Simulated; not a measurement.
The input:
Input:
```yaml
crystal:
  periodic: [false, false, false]
  atoms:
    - {symbol: C, position_ang: [-0.00000000, -0.00000000, -0.60033760]}
    - {symbol: N, position_ang: [0.00000000, 0.00000000, 0.53266898]}
    - {symbol: H, position_ang: [-0.00000000, -0.00000000, -1.67489223]}
    - {symbol: H, position_ang: [0.00000000, 0.00000000, 3.57936692]}
basis:
  gaussian:
    orbitals: 6-31G*
hamiltonian:
  xc: pbe0
total_charge: 1
scf: {lower_state_search: off}
magnetization: {spin_polarized: true}
```

Estimate the number of basis functions that the program with PBE0/6-31G* returns for this input.

34

Estimate the total energy that PBE0/6-31G* returns for this input.

-93.353865 Ha. This is the closed-shell solution (⟨S²⟩ = 0) of HCNH⁺ with its N–H bond stretched to three times its length. It wasn't checked for a lower, spin-polarized state.
